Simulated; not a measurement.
The dubnium ion Db4+, configuration [Rn] 5f14 6d1 (the NIST ground configuration). Method: scalar-relativistic Kohn-Sham, BLYP, spin-polarised, spherical densities, finite nucleus; open shells are filled with parallel spins first (spin-orbit coupling, left out, can overturn this in heavy ions); Fermi nuclear charge, rms radius 5.96 fm (estimated from 0.836 A^(1/3) + 0.57 fm); computed with a radial shooting solver on a logarithmic mesh with Libxc functionals.

Local quantities along the radius. ELF = 1/(1 + alpha^2) is the electron localisation function; alpha = (tau - tau_W)/tau_unif compares the Pauli kinetic energy density with that of the uniform gas (summed over spins). tau is taken from the large components.

```
   r/bohr * ELF (the largest magnitude, 1, reaches the edge; | marks zero)
0.0007551 |                                                      *
0.0008721 |                                                      *
 0.001015 |                                                      *
 0.001182 |                                                      *
 0.001376 |                                                      *
 0.001602 |                                                      *
 0.001865 |                                                      *
 0.002171 |                                                      *
 0.002507 |                                                      *
 0.002919 |                                                      *
 0.003398 |                                                      *
 0.003956 |                                                      *
 0.004605 |                                                     *
 0.005361 |                                                     *
 0.006241 |                                                   *
 0.007208 |                                                 *
 0.008391 |                                            *
 0.009768 |                                    *
  0.01137 |                           *
  0.01324 |                    *
  0.01541 |                 *
  0.01794 |                   *
  0.02072 |                         *
  0.02412 |                                *
  0.02808 |                                      *
  0.03269 |                                        *
  0.03806 |                                       *
  0.04431 |                                 *
  0.05158 |                        *
  0.05957 |                  *
  0.06935 |                    *
  0.08073 |                             *
  0.09398 |                                    *
   0.1094 |                                     *
   0.1274 |                               *
   0.1483 |                    *
   0.1713 |                 *
   0.1994 |                          *
   0.2321 |                                    *
   0.2702 |                                      *
   0.3145 |                                *
   0.3662 |                   *
   0.4263 |               *
   0.4923 |                         *
   0.5731 |                                  *
   0.6672 |                                  *
   0.7768 |                             *
   0.9043 |                         *
    1.053 |                         *
    1.226 |                           *
    1.415 |                            *
    1.648 |                         *
    1.918 |                  *
    2.233 |         *
      2.6 |   *
    3.026 |*
    3.523 *
    4.069 *
    4.737 *
    5.514 *
```

On this mesh the ELF has minima near r = 0.015, 0.060, 0.17, 0.43, 1.1 bohr, which separate the shells, and maxima near 0.033 (0.75), 0.11 (0.69), 0.27 (0.71), 0.57 (0.63), 1.4 (0.53).

Self-consistent cycle (total energy in hartree, residual of the potential): 1: -39397.44480, 4e+01; 2: -39440.42380, 2e+01; 3: -39447.47163, 2e+00; 4: -39446.15492, 2e+00; 5: -39446.70967, 4e-01; 6: -39446.74792, 7e-02; 7: -39446.75028, 1e-02; 8: -39446.75038, 5e-03; 9: -39446.75039, 4e-04; 10: -39446.75039, 1e-04; 11: -39446.75039, 2e-05; 12: -39446.75039, 2e-06; 13: -39446.75039, 4e-08; 14: -39446.75039, 2e-08.

The run behind this took 0.34 s of wall time on one thread (processor not recorded).
